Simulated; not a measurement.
Results at the PBE0-D4/def2-TZVP geometry: HOMO–LUMO gap (PBE0/def2-TZVPP) 7.59 eV; HOMO–LUMO gap (B3LYP/def2-TZVPP) 7.08 eV; HOMO–LUMO gap (PBE/def2-TZVPP) 5.30 eV.

Each molecule was computed in one conformer, which needn't be the lowest.

Task: Which molecule gave them?
A. `[OH][Ta]([OH])([OH])([Cl])[Cl]`
B. `[OH][Ta]([F])([F])([F])[Cl]`
C. `C[O][Ta](=[O])([OH])[OH]`
D. `[OH][Ta]([F])([F])([F])[F]`

Result: B. The others give `C[O][Ta](=[O])([OH])[OH]`: 8.37, 7.79, 5.99; `[OH][Ta]([F])([F])([F])[F]`: 9.02, 8.47, 6.40; `[OH][Ta]([OH])([OH])([Cl])[Cl]`: 6.45, 5.96, 4.28.

B3LYP here is the variant with VWN-RPA as its local correlation; programs differ in this.

Wall times of runs on species here: PBE0-D4/def2-TZVP vibrational analysis (4 runs), 85 s to 3.6 min each. They ran on 4 to 8 threads of various AMD EPYC and Arm Neoverse processors. Shared hosts; development build.
